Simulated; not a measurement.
Problem. All-electron atom: neutral californium in [Rn] 5f9 7s1 7p2 (not the ground configuration). All-electron calculation, scalar-relativistic Kohn-Sham, PBEsol, spin-polarised, spherical densities, finite nucleus; open shells are filled with parallel spins first (spin-orbit coupling, left out, can overturn this in heavy ions); Fermi nuclear charge, rms radius 5.84 fm (estimated from 0.836 A^(1/3) + 0.57 fm). Program: a radial shooting solver on a logarithmic mesh with Libxc functionals. Some entries of the table are withheld. Estimate them.

| orbital | occ. | eigenvalue (Ry) | r(max) (bohr) | <1/r> (bohr^-1) |
|---|---|---|---|---|
| 1s up | 1 | -9955.570 | 0.007215 | 137.9 |
| 1s down | 1 | -9955.569 | 0.007215 | 137.9 |
| 2s up | 1 | -1908.674 | 0.04371 | 32.57 |
| 2s down | 1 | -1908.671 | 0.04371 | 32.57 |
| 2p up | 3 | -1548.908 | 0.03807 | 26.20 |
| 2p down | 3 | -1548.905 | 0.03807 | 26.20 |
| 3s up | 1 | -492.0353 | 0.1243 | 11.93 |
| 3s down | 1 | -491.9861 | 0.1243 | 11.93 |
| 3p up | 3 | -393.6048 | 0.1286 | 10.16 |
| 3p down | 3 | -393.5529 | 0.1286 | 10.16 |
| 3d up | 5 | -316.1751 | 0.1055 | 9.354 |
| 3d down | 5 | -316.1336 | 0.1055 | 9.355 |
| 4s up | 1 | -130.3055 | 0.2758 | 5.229 |
| 4s down | 1 | -130.2719 | 0.2758 | 5.228 |
| 4p up | 3 | -98.22285 | 0.2978 | 4.519 |
| 4p down | 3 | -98.19342 | 0.2979 | 4.519 |
| 4d up | 5 | -68.75624 | 0.3004 | 4.079 |
| 4d down | 5 | -68.72347 | 0.3004 | 4.079 |
| 4f up | 7 | -38.57710 | 0.2575 | 3.741 |
| 4f down | 7 | -38.52795 | 0.2576 | 3.742 |
| 5s up | 1 | -30.24884 | 0.5637 | 2.407 |
| 5s down | 1 | -30.09669 | 0.5631 | 2.413 |
| 5p up | 3 | -20.03136 | 0.6298 | 2.054 |
| 5p down | 3 | -19.83930 | 0.6289 | 2.060 |
| 5d up | 5 | -10.05654 | 0.7040 | 1.723 |
| 5d down | 5 | -9.83255 | 0.7024 | 1.728 |
| 6s up | 1 | -4.78975 | 1.180 | (1) |
| 6s down | 1 | -4.58548 | 1.184 | (2) |
| 6p up | 3 | -2.34560 | 1.423 | (3) |
| 6p down | 3 | -2.19071 | 1.433 | (4) |
| 5f up | 7 | -0.99566 | 0.8657 | 1.178 |
| 5f down | 2 | -0.77440 | 0.8645 | 1.165 |
| 7s up | 1 | (5) | 3.021 | 0.3607 |
| 7s down | 0 | (6) | 3.004 | 0.3694 |
| 7p up | 2 | -0.21348 | 4.175 | 0.2550 |

Solution. 
(1) 6s up <1/r> (bohr^-1): 1.032
(2) 6s down <1/r> (bohr^-1): 1.024
(3) 6p up <1/r> (bohr^-1): 0.8061
(4) 6p down <1/r> (bohr^-1): 0.7959
(5) 7s up eigenvalue (Ry): -0.54570
(6) 7s down eigenvalue (Ry): -0.41686

Timing: the run behind this took 0.39 s on one thread (processor not recorded).
